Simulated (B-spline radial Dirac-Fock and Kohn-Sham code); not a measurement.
# EELS cross sections of the Mc P3 (6p3/2) edge

System: atomic moscovium in the configuration [Rn] 5f14 6d10 7s2 7p3 (predicted ground configuration). Method: the first Born approximation with generalised oscillator strengths from a Dirac-Hartree-Slater potential (longitudinal and transverse terms; continuum final states only, so no white lines or fine structure). Computed with a B-spline atomic structure program. The edge is taken at 80.82 eV (orbital energy of the model).

Input of the calculation (task.json; shells as n, l, electrons):

```json
{"items": [{
  "Z": 115,
  "q": 0,
  "cfg": [[1, 0, 2], [2, 0, 2], [2, 1, 6], [3, 0, 2], [3, 1, 6], [3, 2, 10], [4, 0, 2], [4, 1, 6], [4, 2, 10], [4, 3, 14], [5, 0, 2], [5, 1, 6], [5, 2, 10], [5, 3, 14], [6, 0, 2], [6, 1, 6], [6, 2, 10], [7, 0, 2], [7, 1, 3]],
  "A": 290,
  "rrms": 6.1036,
  "do": "eels",
  "beams": [[60, 5], [60, 20], [60, 50], [80, 10], [100, 10], [100, 50], [120, 5], [120, 10], [120, 50], [200, 20], [200, 50], [200, 100], [300, 5], [300, 10]]
}]}
```

Command: `python xray2_run.py task.json out`

Generalised oscillator strength df/dE of the whole subshell in 10⁻³ per eV, against momentum transfer:

```tsv
q (1/a₀)	15 eV above	50 eV above	100 eV above	125 eV above
0.0400	12.2	4.66	2.15	1.67
0.0527	12.2	4.67	2.15	1.68
0.0695	12.3	4.70	2.16	1.68
0.0916	12.5	4.74	2.17	1.68
0.121	12.8	4.82	2.18	1.69
0.159	13.3	4.95	2.21	1.71
0.210	14.2	5.19	2.27	1.74
0.277	15.7	5.60	2.36	1.79
0.365	18.1	6.31	2.52	1.88
0.481	22.1	7.57	2.81	2.04
0.634	28.0	9.79	3.34	2.35
0.836	35.9	13.7	4.34	2.96
1.10	43.7	20.0	6.21	4.19
1.45	46.0	28.9	9.58	6.72
1.91	36.1	35.7	14.4	11.3
2.52	17.6	30.4	16.4	15.7
3.33	5.56	15.7	9.86	11.9
4.39	1.66	6.00	4.28	4.75
5.78	0.118	1.10	1.10	1.20
7.62	0.0187	0.124	0.144	0.104
10.0	0.00742	0.0258	0.0460	0.0442
13.2	0.00260	0.00857	0.0151	0.0148
17.5	0.000109	0.000754	0.00165	0.00165
23.0	5.03e-05	0.000115	0.000208	0.000219
30.3	1.62e-05	3.17e-05	5.39e-05	5.76e-05
40.0	3.08e-06	4.45e-06	6.39e-06	7.22e-06
```

As q goes to zero the values tend to the optical oscillator strength. At 125 eV above the edge the largest value on this grid is at q = 2.52 per a₀; a free electron at rest would take up the loss of 206 eV at q = 3.89 per a₀, where the Bethe ridge forms once the loss is well above the edge energy.
